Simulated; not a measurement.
## Abstraction of F: CBrCl2F + SbHF → CBrCl2 + SbHF2

Species: CBrCl2F (bromodichlorofluoromethane) `FC(Cl)(Cl)Br`, singlet; SbHF `[F][SbH]`, doublet; CBrCl2 `Cl[C](Cl)Br`, doublet; SbHF2 `[F][SbH][F]`, singlet. A radical takes F: the energy is the difference in strength between the C–F bond broken and the Sb–F bond made.

Shapes, held fixed at every level: PBE0-D4/def2-TZVP. Programs: an electronic-structure code. The zero-point and thermal change to 298 K, harmonic and unscaled (PBE0-D4/def2-TZVP), is -1.2 kJ/mol.

| level | kind | ΔH(298 K) (kJ/mol) | less CCSD(T)/def2-TZVPP | core time (sum over the molecules) |
| --- | --- | --- | --- | --- |
| SPW92/def2-TZVPP | LDA | -7.1 | +6.6 | 8.3 s |
| r2SCAN-D4/def2-TZVPP | meta-GGA | -28.0 | -14.3 | 36 s |
| BHLYP-D4/def2-TZVPP | global hybrid | -25.8 | -12.1 | 24 s |
| wB97M-V/def2-TZVPP | range-separated hybrid | -8.2 | +5.5 | 78 s |
| B2PLYP/def2-TZVPP | double hybrid | -25.6 | -11.9 | 35 s |
| MP2/def2-SVP | perturbation theory | +19.3 | +33.0 | – |
| CCSD/def2-SVP | coupled cluster or CI | +13.9 | +27.6 | – |
| CCSD(T)/def2-TZVPP | coupled cluster or CI | -13.7 | 0.0 | 11 min |

The highest level, CCSD(T)/def2-TZVPP, gives ΔH(298 K) = -13.7 kJ/mol; the levels span -28.0 to +19.3. They disagree on the sign: 2 of 8 are positive. The column of differences is taken from that level and isn't an error. No measured value is set beside it here. Open shells run unrestricted unless RO is named. For atoms past krypton def2 sets carry core potentials with scalar relativity. Relativity is left out for Br unless named. Correlated rows may include outer-core shells of Br, Sb, which these sets cover unevenly. Core time is wall time times threads, on shared x86 and Arm servers, and rough.

Time and hardware: 32 timed runs behind this (inputs of 3 to 5 atoms) needed 0.4 s to 2.1 min of wall time each (median 3.3 s), on 2 to 4 threads of AMD EPYC 7R13 or Arm Neoverse V1 (where recorded). For example: CCSD(T)/def2-SVP single point (4 runs), 1.1 to 5.5 s each; r2SCAN-D4/def2-TZVPP single point (4 runs), 1.3 to 5.5 s each; wB97M-V/def2-TZVPP single point (4 runs), 3.1 to 12 s each; PBE0-D4/def2-TZVP vibrational analysis (4 runs), 9.1 to 66 s each. This isn't a like-for-like benchmark. Some hosts were shared with other jobs. The program was a development build.
